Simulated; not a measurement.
`C[Si@H]1O[C@@H]1I`, relaxed with RKS PBE0-D4/def2-TZVP in the Gaussian-basis code of the program from a PBE-D4/def2-SVP geometry. The force threshold is 0.005 eV/Å; the program also tests the step.

Charge 0, multiplicity 1. I takes the def2 core potential.

Start:

```xyz
10

C     1.712    0.102   -0.047
Si   -0.029   -0.494    0.261
O    -1.087    0.656    1.029
C    -1.542    0.384   -0.286
I    -3.473   -0.684   -0.430
H     2.226   -0.547   -0.784
H     2.301    0.080    0.894
H     1.701    1.141   -0.431
H    -0.173   -1.900    0.746
H    -1.635    1.262   -0.953
```

Q: By how much does the energy fall, and how many steps does the optimiser take? (An estimate is asked.)

A: Computed: 9.33 kJ/mol, in 8 steps, 2 of them rejected.

Q: Which bonds change most? (Estimate.)

A: The calculation gave: C4–I5 from 2.212 to 2.141 Å; Si2–O3 from 1.741 to 1.678 Å; Si2–C4 from 1.833 to 1.804 Å; C4–H10 from 1.106 to 1.086 Å.

Q: Give the relaxed structure. (Estimate.)

A: Computed: 
```xyz
10

C     1.683    0.106   -0.047
Si   -0.041   -0.464    0.289
O    -1.080    0.627    1.027
C    -1.531    0.358   -0.308
I    -3.409   -0.661   -0.437
H     2.162   -0.538   -0.788
H     2.280    0.063    0.868
H     1.686    1.133   -0.416
H    -0.154   -1.863    0.750
H    -1.595    1.240   -0.939
```

Wall-clock time of a run on this molecule (10 atoms): PBE0-D4/def2-TZVP relaxation, 14 s. It ran on 4 threads of AMD EPYC 9R45. The host was shared with other jobs. The program was a development build.
